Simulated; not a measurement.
Spin polarisation of the 5f12 shell in the fermium ion Fm2+. Start: [Rn] 5f(up 6, down 6); electrons of 5f are moved from spin down to spin up, other shells keep equal spins. Calculated with a radial shooting solver on a logarithmic mesh with Libxc functionals: non-relativistic Kohn-Sham, PBE, spin-polarised, spherical densities, point nucleus.

moment (Bohr magnetons)  E - E(0) (eV)  e(5f up) (eV)  e(5f down) (eV)  6p down minus up (eV)
0                                0.000        -26.893          -26.893                  0.000
0.5                             -0.038        -27.044          -26.737                  0.138
1                               -0.154        -27.192          -26.578                  0.275
1.5                             -0.345        -27.337          -26.415                  0.413
2                               -0.614        -27.477          -26.248                  0.551

At moment 2 the spin-polarisation energy is -0.614 eV and the 5f exchange splitting 1.229 eV, that is 0.614 eV per Bohr magneton; E = -I m^2/4 would give I = 0.614 eV.

Timing: 5 timed runs behind this needed 0.29 s of wall time each, on one thread (processor not recorded).
